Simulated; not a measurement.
Reactions of C3H8Sn, SMILES `C=[CH][SnH2][CH3]`.

Calculated with an electronic-structure code (gas phase, PBE0-D4/def2-TZVP geometries, no zero-point term in ΔE). CCSD(T)/CBS adds triple-zeta CCSD(T) − MP2 to the extrapolated MP2 energy (def2 sets, frozen cores). This one scheme is used for every species, atoms too. DFT in def2-TZVPP. No spin–orbit coupling; open shells (•) take unrestricted orbitals. Spin–orbit coupling would lower the free atoms: a little for C; strongly for Sn. def2 core potentials past Kr. Bonds to Sn are less sure, by a few kJ/mol each and by 10 to 20 or more in all where they break to atoms, as the def2 sets lack core-valence functions. Each species was taken in one conformer, which may not be the lowest.

```
                                                                   reaction  PBE0-D4 (kcal/mol)  ωB97X-V (kcal/mol)  CCSD(T)/CBS(def2) (kcal/mol)
                           `C=[CH][SnH2][CH3]` → `[CH3]`• + `C=[CH][SnH2]`•                70.1                74.3                          75.5
                `C=[CH][SnH2][CH3]` + `C=N` → `C=[N][SnH2][CH3]` + ethylene                -2.8                -3.2                          -2.9
                                     `C=[CH][SnH2][CH3]` → `C=C[CH2][SnH3]`                 1.7                 2.8                           4.5
                            `C=[CH][SnH2][CH3]` + H₂ → `C=[CH][SnH3]` + CH₄               -10.8               -10.8                          -8.4
`C=[CH][SnH2][CH3]` + `FC1=N[SiH]1Cl` → `C=[CH][SnH2][Cl]` + `C[SiH]1N=C1F`                -6.8                -7.0                          -5.8
                       `C=[CH][SnH2][CH3]` + HCl → `C=[CH][SnH2][Cl]` + CH₄               -28.9               -29.3                         -28.0
                                    `C=[CH][SnH2][CH3]` → 3 C• + 8 H• + Sn•              1006.8              1009.0                        1010.9
             `C=[CH][SnH2][CH3]` + `BCOCO` → `B[CH2][SnH2][CH3]` + `C=COCO`               -17.0               -14.2                         -15.5
                        `C=[CH][SnH2][CH3]` + H–F → `C=[CH][SnH2][F]` + CH₄               -19.1               -21.9                         -18.4
                 `C=[CH][SnH2][CH3]` + CH₃SH → `C[S][SnH2][CH3]` + ethylene               -19.2               -18.3                         -18.7
```

Largest T1 diagnostic: 0.023, for `C=[CH][SnH2]`•.

Wall times of runs on species here (2 to 13 atoms): PBE0-D4/def2-TZVPP single point (21 runs), 0.05 to 4.3 s each; wB97X-V/def2-TZVPP single point (21 runs), 0.15 to 11 s each; PBE0-D4/def2-TZVP relaxation (21 runs), 0.15 s to 2.1 min each; PBE0-D4/def2-TZVP vibrational analysis (17 runs), 0.15 s to 13 min each; CCSD(T)/def2-TZVPP single point (21 runs), 0.1 s to 4.3 min each. They ran on 2 to 4 threads of various AMD EPYC, Arm Neoverse and Intel Xeon processors (where recorded). Some hosts were shared, so the times are rough. The program was a development build.
